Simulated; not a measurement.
Consider the hydrogenolysis of a C–O bond: `CCCC(O)CO` + H₂ → `CCCC(C)O` + H₂O.

Gas-phase electronic energies from the program, PBE0-D4/def2-TZVP geometries. CBS: MP2 limit from def2 TZ/QZ plus the TZ coupled-cluster correction, frozen cores. This one scheme is used for every species. One conformer a species, not always the lowest.

| species | HF/def2-QZVPP energy (Eh) |
| --- | --- |
| `CCCC(O)CO` | -346.20145 |
| H₂ | -1.13348 |
| `CCCC(C)O` | -271.31087 |
| H₂O | -76.06663 |

Question: Work out ΔE.

Answer: ΔE = (-271.31087) + (-76.06663) − (-346.20145) − (-1.13348) = -0.04257 Eh = -111.8 kJ/mol. CCSD(T)/CBS gives -104.0 kJ/mol.

Largest T1 diagnostic among the species: 0.010.

From PBE to PBE0 (25 % exact exchange), in def2-TZVPP and without D4, ΔE moves by −5.1 kJ/mol. At CCSD(T), def2-SVP lies +20.2 kJ/mol from the extrapolated value and def2-TZVPP +4.5 kJ/mol.

Wall-clock times of runs on species here: MP2/def2-QZVPP single point (2 runs), 4.9 to 7.5 s each. They ran on one NVIDIA H100 GPU, with 2 threads of AMD EPYC 7R13. Shared hosts and GPUs; development build.
